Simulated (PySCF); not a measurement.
PySCF input file for Ga(H)2(OH)(PH3) (GaH6OP), SMILES P.[OH][GaH2] (of its parts, which are bonded in the computed structure), neutral, multiplicity 1, PBE/def2-TZVPD. Geometry optimised at B3LYP-D3(BJ)/def2-SVP. The structure was generated by enumeration; whether it is a known compound was not checked.

```python
import numpy as np
from pyscf import gto, scf, dft, lo
from pyscf.data import radii
from pyscf.prop.polarizability import rks as pol

mol = gto.M(
    atom='''
    Ga   -0.60534301   -0.04750673    0.64580327
    H    -0.04336059   -0.98707113    1.77914279
    H    -1.97758182   -0.19937975   -0.09705918
    O     0.07717306    1.64056803    0.53600336
    H     0.77039413    1.81509157    1.18457713
    P     1.00254139   -0.68401701   -1.41982582
    H     2.36714586   -0.36519450   -1.19204079
    H     0.78193828    0.21009593   -2.49843539
    H     1.21159208   -1.86512259   -2.18672567
    ''',
    basis='def2-TZVPD',
    charge=0,
    spin=0,
    max_memory=1600,
    verbose=4,
)
mf = dft.RKS(mol, xc='pbe').density_fit(auxbasis='def2-universal-jkfit')
mf.grids.level = 3
mf.conv_tol = 1e-10
mf.max_cycle = 100
mf.kernel()
mf.analyze()

# [left out here: the lines that compute and print the populations, bond orders and multipoles]
```

It prints:

```
PySCF version 2.14.0

[INPUT] verbose = 4
[INPUT] num. atoms = 9
[INPUT] num. electrons = 60
[INPUT] charge = 0
[INPUT] spin (= nelec alpha-beta = 2S) = 0
[INPUT] symmetry False subgroup None
[INPUT] Mole.unit = angstrom
[INPUT] Symbol           X                Y                Z      unit          X                Y                Z       unit  Magmom
[INPUT]  1 Ga    -0.605343010000  -0.047506730000   0.645803270000 AA   -1.143932500320  -0.089774708774   1.220391310649 Bohr   0.0
[INPUT]  2 H     -0.043360590000  -0.987071130000   1.779142790000 AA   -0.081939639700  -1.865294101165   3.362092609595 Bohr   0.0
[INPUT]  3 H     -1.977581820000  -0.199379750000  -0.097059180000 AA   -3.737088028719  -0.376773122284  -0.183415268075 Bohr   0.0
[INPUT]  4 O      0.077173060000   1.640568030000   0.536003360000 AA    0.145835947595   3.100224265417   1.012899552247 Bohr   0.0
[INPUT]  5 H      0.770394130000   1.815091570000   1.184577130000 AA    1.455833913673   3.430025958307   2.238526349123 Bohr   0.0
[INPUT]  6 P      1.002541390000  -0.684017010000  -1.419825820000 AA    1.894528655641  -1.292604813444  -2.683081944386 Bohr   0.0
[INPUT]  7 H      2.367145860000  -0.365194500000  -1.192040790000 AA    4.473257372298  -0.690117587197  -2.252630622410 Bohr   0.0
[INPUT]  8 H      0.781938280000   0.210095930000  -2.498435390000 AA    1.477649195513   0.397023767586  -4.721358627021 Bohr   0.0
[INPUT]  9 H      1.211592080000  -1.865122590000  -2.186725670000 AA    2.289577205892  -3.524570883839  -4.132312625856 Bohr   0.0

nuclear repulsion = 261.604719898196
number of shells = 77
number of NR pGTOs = 296
number of NR cGTOs = 191
basis = def2-TZVPD
ecp = {}


[settings echo left out]
init E= -2343.90336024096
  HOMO = -0.295341433428128  LUMO = -0.0679231729870015  gap/eV = 6.18837
cycle= 1 E= -2344.30784737608  delta_E= -0.404  |g|= 1.36  |ddm|= 2.27
  HOMO = -0.0663045195559905  LUMO = -0.0404386008269709  gap/eV = 0.70385
[...]
MO #138 energy= 1.8643322727515    occ= 0
MO #139 energy= 1.87506917842941   occ= 0
MO #140 energy= 1.89241157249894   occ= 0
MO #141 energy= 1.90047681066656   occ= 0
MO #142 energy= 1.94550468108215   occ= 0
MO #143 energy= 1.9900135476468    occ= 0
MO #144 energy= 2.041731910906     occ= 0
MO #145 energy= 2.06763682058526   occ= 0
MO #146 energy= 2.08315264324906   occ= 0
MO #147 energy= 2.10033988943434   occ= 0
MO #148 energy= 2.16738282608811   occ= 0
MO #149 energy= 2.25428178111098   occ= 0
MO #150 energy= 2.35740450760917   occ= 0
MO #151 energy= 2.38615356059638   occ= 0
MO #152 energy= 2.38672146513111   occ= 0
MO #153 energy= 2.41065377370818   occ= 0
MO #154 energy= 2.44624696299091   occ= 0
MO #155 energy= 2.46874146241559   occ= 0
MO #156 energy= 2.48835554432631   occ= 0
MO #157 energy= 2.53966738591791   occ= 0
MO #158 energy= 2.59922694990975   occ= 0
MO #159 energy= 2.65514542305849   occ= 0
MO #160 energy= 2.68255436383641   occ= 0
MO #161 energy= 2.75876344257753   occ= 0
MO #162 energy= 2.76110896959443   occ= 0
MO #163 energy= 2.78103058683597   occ= 0
MO #164 energy= 2.82950332340069   occ= 0
MO #165 energy= 2.84352138085621   occ= 0
MO #166 energy= 2.89501686581152   occ= 0
MO #167 energy= 2.9559258778268    occ= 0
MO #168 energy= 3.02780546578168   occ= 0
MO #169 energy= 3.3269398050609    occ= 0
MO #170 energy= 3.58392845581128   occ= 0
MO #171 energy= 3.63441294139627   occ= 0
MO #172 energy= 3.80934038867961   occ= 0
MO #173 energy= 3.98237805355692   occ= 0
MO #174 energy= 5.02260239453088   occ= 0
MO #175 energy= 5.05905606486328   occ= 0
MO #176 energy= 5.11830471690986   occ= 0
MO #177 energy= 5.19457292890191   occ= 0
MO #178 energy= 5.34877561691143   occ= 0
MO #179 energy= 5.36551005875069   occ= 0
MO #180 energy= 5.42807980664669   occ= 0
MO #181 energy= 6.15098648307563   occ= 0
MO #182 energy= 6.37403450805704   occ= 0
MO #183 energy= 6.45735863432906   occ= 0
MO #184 energy= 6.47350500152771   occ= 0
MO #185 energy= 6.77742928944865   occ= 0
MO #186 energy= 6.97459148885156   occ= 0
MO #187 energy= 7.26340558267648   occ= 0
MO #188 energy= 7.27063295472327   occ= 0
MO #189 energy= 7.41326790780354   occ= 0
MO #190 energy= 14.3837592354934   occ= 0
MO #191 energy= 43.3376552454529   occ= 0
 ** Mulliken pop on meta-lowdin orthogonal AOs  **
 ** Mulliken pop  **
pop of  0 Ga 1s           1.99997
pop of  0 Ga 2s           1.99961
pop of  0 Ga 3s           1.99769
pop of  0 Ga 4s           1.05251
pop of  0 Ga 5s           0.00522
pop of  0 Ga 6s           0.00084
pop of  0 Ga 7s           0.00072
pop of  0 Ga 2px          1.99995
pop of  0 Ga 2py          1.99995
pop of  0 Ga 2pz          1.99995
pop of  0 Ga 3px          1.99985
pop of  0 Ga 3py          1.99983
pop of  0 Ga 3pz          1.99985
pop of  0 Ga 4px          0.62722
pop of  0 Ga 4py          0.42000
pop of  0 Ga 4pz          0.56395
pop of  0 Ga 5px          0.00591
pop of  0 Ga 5py          0.00744
pop of  0 Ga 5pz          0.00509
pop of  0 Ga 6px          0.00014
pop of  0 Ga 6py          0.00016
pop of  0 Ga 6pz          0.00013
pop of  0 Ga 3dxy         1.99771
pop of  0 Ga 3dyz         1.99774
pop of  0 Ga 3dz^2        1.99759
pop of  0 Ga 3dxz         1.99688
pop of  0 Ga 3dx2-y2      1.99712
pop of  0 Ga 4dxy         0.00261
pop of  0 Ga 4dyz         0.00292
pop of  0 Ga 4dz^2        0.00101
pop of  0 Ga 4dxz         0.00184
pop of  0 Ga 4dx2-y2      0.00277
pop of  0 Ga 5dxy         0.00216
pop of  0 Ga 5dyz         0.00200
pop of  0 Ga 5dz^2        0.00090
pop of  0 Ga 5dxz         0.00124
pop of  0 Ga 5dx2-y2      0.00196
pop of  0 Ga 6dxy         0.00041
pop of  0 Ga 6dyz         0.00054
pop of  0 Ga 6dz^2        0.00047
pop of  0 Ga 6dxz         0.00042
pop of  0 Ga 6dx2-y2      0.00039
pop of  0 Ga 7dxy         0.00039
pop of  0 Ga 7dyz         0.00036
pop of  0 Ga 7dz^2        0.00034
pop of  0 Ga 7dxz         0.00023
pop of  0 Ga 7dx2-y2      0.00033
pop of  0 Ga 4f-3         0.00072
pop of  0 Ga 4f-2         0.00026
pop of  0 Ga 4f-1         0.00042
pop of  0 Ga 4f+0         0.00028
pop of  0 Ga 4f+1         0.00012
pop of  0 Ga 4f+2         0.00044
pop of  0 Ga 4f+3         0.00045
pop of  1 H 1s            1.07655
pop of  1 H 2s            0.00180
pop of  1 H 3s            0.00062
pop of  1 H 2px           0.00037
pop of  1 H 2py           0.00073
pop of  1 H 2pz           0.00090
pop of  1 H 3px           0.00054
pop of  1 H 3py           0.00050
pop of  1 H 3pz           0.00031
pop of  2 H 1s            1.06405
pop of  2 H 2s            0.00154
pop of  2 H 3s            0.00032
pop of  2 H 2px           0.00126
pop of  2 H 2py           0.00027
pop of  2 H 2pz           0.00048
pop of  2 H 3px           0.00037
pop of  2 H 3py           0.00064
pop of  2 H 3pz           0.00046
pop of  3 O 1s            1.99993
pop of  3 O 2s            1.67578
pop of  3 O 3s            0.00359
pop of  3 O 4s            0.00128
pop of  3 O 5s            0.00090
pop of  3 O 6s            0.00026
pop of  3 O 2px           1.62719
pop of  3 O 2py           1.68848
pop of  3 O 2pz           1.69357
pop of  3 O 3px           0.00477
pop of  3 O 3py           0.00519
pop of  3 O 3pz           0.00515
pop of  3 O 4px           0.00046
pop of  3 O 4py           0.00021
pop of  3 O 4pz           0.00057
pop of  3 O 5px           0.00067
pop of  3 O 5py           0.00066
pop of  3 O 5pz           0.00088
pop of  3 O 3dxy          0.00117
pop of  3 O 3dyz          0.00131
pop of  3 O 3dz^2         0.00190
pop of  3 O 3dxz          0.00323
pop of  3 O 3dx2-y2       0.00153
pop of  3 O 4dxy          0.00029
pop of  3 O 4dyz          0.00032
pop of  3 O 4dz^2         0.00048
pop of  3 O 4dxz          0.00036
pop of  3 O 4dx2-y2       0.00031
pop of  3 O 5dxy          0.00020
pop of  3 O 5dyz          0.00029
pop of  3 O 5dz^2         0.00020
pop of  3 O 5dxz          0.00045
pop of  3 O 5dx2-y2       0.00026
pop of  3 O 4f-3          0.00006
pop of  3 O 4f-2          0.00011
pop of  3 O 4f-1          0.00003
pop of  3 O 4f+0          0.00006
pop of  3 O 4f+1          0.00022
pop of  3 O 4f+2          0.00017
pop of  3 O 4f+3          0.00011
pop of  4 H 1s            0.65750
pop of  4 H 2s            0.00578
pop of  4 H 3s            0.00522
pop of  4 H 2px           0.00259
pop of  4 H 2py           0.00296
pop of  4 H 2pz           0.00312
pop of  4 H 3px           0.00056
pop of  4 H 3py           0.00076
pop of  4 H 3pz           0.00084
pop of  5 P 1s            1.99996
pop of  5 P 2s            1.99739
pop of  5 P 3s            1.48927
pop of  5 P 4s            0.00372
pop of  5 P 5s            0.00084
pop of  5 P 6s            0.00037
pop of  5 P 2px           1.99977
pop of  5 P 2py           1.99975
pop of  5 P 2pz           1.99978
pop of  5 P 3px           1.14011
pop of  5 P 3py           0.97320
pop of  5 P 3pz           1.21165
pop of  5 P 4px           0.00570
pop of  5 P 4py           0.00760
pop of  5 P 4pz           0.00464
pop of  5 P 5px           0.00050
pop of  5 P 5py           0.00077
pop of  5 P 5pz           0.00039
pop of  5 P 6px           0.00012
pop of  5 P 6py           0.00007
pop of  5 P 6pz           0.00014
pop of  5 P 3dxy          0.00155
pop of  5 P 3dyz          0.00970
pop of  5 P 3dz^2         0.00364
pop of  5 P 3dxz          0.00091
pop of  5 P 3dx2-y2       0.00709
pop of  5 P 4dxy          0.00045
pop of  5 P 4dyz          0.00273
pop of  5 P 4dz^2         0.00087
pop of  5 P 4dxz          0.00037
pop of  5 P 4dx2-y2       0.00202
pop of  5 P 5dxy          0.00015
pop of  5 P 5dyz          0.00023
pop of  5 P 5dz^2         0.00009
pop of  5 P 5dxz          0.00009
pop of  5 P 5dx2-y2       0.00014
pop of  5 P 4f-3          0.00023
pop of  5 P 4f-2          0.00019
pop of  5 P 4f-1          0.00017
pop of  5 P 4f+0          0.00008
pop of  5 P 4f+1          0.00027
pop of  5 P 4f+2          0.00100
pop of  5 P 4f+3          0.00014
pop of  6 H 1s            0.94623
pop of  6 H 2s            0.00574
pop of  6 H 3s            0.00110
pop of  6 H 2px           0.00316
pop of  6 H 2py           0.00031
pop of  6 H 2pz           0.00038
pop of  6 H 3px           0.00056
pop of  6 H 3py           0.00077
pop of  6 H 3pz           0.00052
pop of  7 H 1s            0.94013
pop of  7 H 2s            0.00588
pop of  7 H 3s            0.00114
pop of  7 H 2px           0.00032
pop of  7 H 2py           0.00177
pop of  7 H 2pz           0.00194
pop of  7 H 3px           0.00062
pop of  7 H 3py           0.00064
pop of  7 H 3pz           0.00071
pop of  8 H 1s            0.95486
pop of  8 H 2s            0.00584
pop of  8 H 3s            0.00116
pop of  8 H 2px           0.00023
pop of  8 H 2py           0.00245
pop of  8 H 2pz           0.00097
pop of  8 H 3px           0.00076
pop of  8 H 3py           0.00034
pop of  8 H 3pz           0.00096
 [note: PySCF takes these on meta-Lowdin orbitals]
 ** Mulliken atomic charges  **
charge of    0Ga =      0.30100
charge of    1H =     -0.08231
charge of    2H =     -0.06939
charge of    3O =     -0.72262
charge of    4H =      0.32066
charge of    5P =      0.13213
charge of    6H =      0.04124
charge of    7H =      0.04685
charge of    8H =      0.03244
Dipole moment(X, Y, Z, Debye):  2.32372, -1.63546, -1.55624
Mulliken charges [ 0.3863 -0.1519 -0.1297 -0.4964  0.2557 -0.2677  0.1345  0.1424  0.1268] spin [0. 0. 0. 0. 0. 0. 0. 0. 0.]
lowdin charges [ 0.2732 -0.1144 -0.1083 -0.3716 -0.0213  0.6768 -0.1077 -0.1028 -0.1239] spin [0. 0. 0. 0. 0. 0. 0. 0. 0.]
meta_lowdin charges [ 0.301  -0.0823 -0.0694 -0.7226  0.3207  0.1321  0.0412  0.0468  0.0324] spin [0. 0. 0. 0. 0. 0. 0. 0. 0.]
IAO charges [ 0.4425 -0.1446 -0.1309 -0.7746  0.3439  0.2097  0.0195  0.0257  0.0088] spin [0. 0. 0. 0. 0. 0. 0. 0. 0.]
bond order Ga1-H2: Mayer 0.880, Wiberg (Lowdin) 0.856
bond order Ga1-H3: Mayer 0.909, Wiberg (Lowdin) 0.851
bond order H2-H3: Mayer 0.054, Wiberg (Lowdin) 0.124
bond order Ga1-O4: Mayer 1.001, Wiberg (Lowdin) 1.501
bond order H2-O4: Mayer 0.052, Wiberg (Lowdin) 0.167
bond order H3-O4: Mayer 0.022, Wiberg (Lowdin) 0.166
bond order Ga1-H5: Mayer 0.029, Wiberg (Lowdin) 0.163
bond order O4-H5: Mayer 0.954, Wiberg (Lowdin) 1.350
bond order Ga1-P6: Mayer 0.364, Wiberg (Lowdin) 0.636
bond order H3-P6: Mayer 0.043, Wiberg (Lowdin) 0.106
bond order O4-P6: Mayer 0.050, Wiberg (Lowdin) 0.218
bond order P6-H7: Mayer 0.927, Wiberg (Lowdin) 1.091
bond order P6-H8: Mayer 0.926, Wiberg (Lowdin) 1.085
bond order H7-H8: Mayer 0.010, Wiberg (Lowdin) 0.142
bond order P6-H9: Mayer 0.921, Wiberg (Lowdin) 1.110
bond order H7-H9: Mayer 0.013, Wiberg (Lowdin) 0.146
bond order H8-H9: Mayer 0.012, Wiberg (Lowdin) 0.145
dipole / D [ 2.3237 -1.6355 -1.5562] traceless quadrupole (Buckingham) / D A [[ 1.0242  0.5503 -1.9422]
 [ 0.5503 -5.5222  5.1808]
 [-1.9422  5.1808  4.498 ]]
ESP charges [ 0.5336 -0.2122 -0.171  -0.6705  0.3423 -0.0183  0.0614  0.0833  0.0515]
Isotropic polarizability 72.2833334443
Polarizability anisotropy 8.54469868635
```

Self-consistency was reached. The polarizabilities are in bohr³. The printed anisotropy is formed from the diagonal elements of the tensor alone, so it depends on the orientation of the molecule. The off-diagonal elements are not small here (xy −2.85, xz −9.11, yz 4.93 bohr³), and the rotationally invariant anisotropy is considerably larger than the printed value.
